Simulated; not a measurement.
Isoelectronic series with 36 electrons, all held in the configuration [Kr], which need not be the ground one along the series. Calculated with a radial shooting solver on a logarithmic mesh with Libxc functionals: non-relativistic Kohn-Sham, PBE, spin-polarised, spherical densities, point nucleus. Total energies (hartree) and orbital eigenvalues (eV) (* marks an orbital that is empty in some or all of the ions):

ion    E (hartree)        5s*        4d*         4p         4s         3d         3p
At49+  -19552.3341  -1695.495  -2579.954  -2766.794  -2872.974  -5248.355  -5679.562
Ra52+  -21088.4030  -1885.801  -2873.370  -3070.089  -3181.965  -5803.010  -6253.830
Pa55+  -22682.9887  -2085.939  -3182.147  -3388.731  -3506.304  -6384.939  -6855.364
Pu58+  -24336.0891  -2295.905  -3506.279  -3722.714  -3845.985  -6994.133  -7484.158
Bk61+  -26047.7026  -2515.696  -3845.761  -4072.034  -4201.004  -7630.587  -8140.204
Fm64+  -27817.8279  -2745.308  -4200.587  -4436.688  -4571.358  -8294.294  -8823.500
Lr67+  -29646.4638  -2984.738  -4570.754  -4816.673  -4957.044  -8985.251  -9534.040
Sg70+  -31533.6091  -3233.985  -4956.258  -5211.987  -5358.058  -9703.454  -10271.82
Mt73+  -33479.2631  -3493.046  -5357.095  -5622.626  -5774.399  -10448.90  -11036.84
Cn76+  -35483.4249  -3761.919  -5773.264  -6048.590  -6206.065  -11221.58  -11829.09
Mc79+  -37546.0938  -4040.603  -6204.761  -6489.876  -6653.054  -12021.50  -12648.58
Og82+  -39667.2692  -4329.097  -6651.586  -6946.482  -7115.365  -12848.66  -13495.30

Time and hardware: 12 timed runs behind this took 0.19 to 0.21 s of wall time each (median 0.19 s), on one thread (processor not recorded).
